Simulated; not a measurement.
Consider the redistribution: `C[Se][SiH3]` + `N=C(O)[SiH3]` → `C[Se][SiH2]O` + `N=C[SiH3]`.

Program: an electronic-structure code. Geometries: PBE0-D4/def2-TZVP. ΔE: electronic, gas phase. CBS: MP2 limit from def2 TZ/QZ plus the TZ coupled-cluster correction, frozen cores. Functionals use def2-TZVPP. B3LYP here is the variant with VWN-RPA as its local correlation; programs differ in this. For Se outer-core shells are correlated without core-valence functions, which leaves a few kJ/mol of doubt a bond. Scalar relativity is left out up to krypton. Each species was taken in one conformer, which may not be the lowest.

Problem. Is it downhill or uphill in electronic energy at CCSD(T)/CBS, and by how much? (An estimate is asked.)

Solution. The calculation gave: Downhill: ΔE = -0.97 eV.

Problem. What do these levels give: PBE-D4, PBE0-D4, B3LYP-D4, ωB97X-V, ωB97M-V, B2PLYP, r2SCAN, HF/def2-TZVPP, CCSD/def2-TZVPP, CCSD(T)/def2-TZVPP, HF/def2-QZVPP, MP2/CBS(def2)? (Best estimate.)

Solution. The calculation gave: PBE-D4 -0.70, PBE0-D4 -0.77, B3LYP-D4 -0.86, ωB97X-V -0.84, ωB97M-V -0.88, B2PLYP -0.90, r2SCAN -0.79, HF/def2-TZVPP -0.98, CCSD/def2-TZVPP -0.96, CCSD(T)/def2-TZVPP -0.93, HF/def2-QZVPP -1.00, MP2/CBS(def2) -0.99 eV.

Largest T1 diagnostic among the species: 0.014.

From PBE to PBE0 (25 % exact exchange), in def2-TZVPP and without D4, ΔE moves by −0.07 eV.

Wall times of runs on species here (8 to 10 atoms): PBE-D4/def2-TZVPP single point (4 runs), 1.6 to 5.5 s each; CCSD(T)/def2-TZVPP single point (4 runs), 20 s to 2.9 min each. They ran on 2 to 4 threads of Arm Neoverse V2 or Intel Xeon 6975P-C (where recorded). Some hosts were shared, so the times are rough. The program was a development build.
